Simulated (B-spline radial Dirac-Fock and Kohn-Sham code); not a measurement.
Th²⁰⁺: L2-M23M23 lines in intermediate coupling

System: the Th²⁰⁺ ion in the configuration [Xe] 4f14 5d2.

The computed values come from a radial atomic solver: Dirac-Fock energy differences between relaxed states, corrected for Breit and QED terms. The two-hole levels come from diagonalising the Coulomb interaction among the jj configurations; intensities are independent-particle Coulomb rates. Kinetic energies are from the vacuum level. Correlation and solid-state effects are left out. Open outer shells are spectators and are not coupled to the holes.

```tsv
kinetic energy (eV)	J	leading jj holes (weight)	leading LS term (weight)	intensity (%)
9459.9	0	M2M2 (1.00)	³P0 (0.65)	27.8
10256.9	2	M2M3 (1.00)	¹D2 (0.68)	48.6
10269.0	1	M2M3 (1.00)	³P1 (1.00)	22.5
11030.0	0	M3M3 (1.00)	¹S0 (0.65)	0.7
11053.9	2	M3M3 (1.00)	³P2 (0.68)	0.4
```

The strongest line, by its leading LS label ¹D2, lies at 10256.9 eV. The mean weight of the leading component is 1.00 in jj and 0.73 in LS coupling, so jj labels describe these levels better.
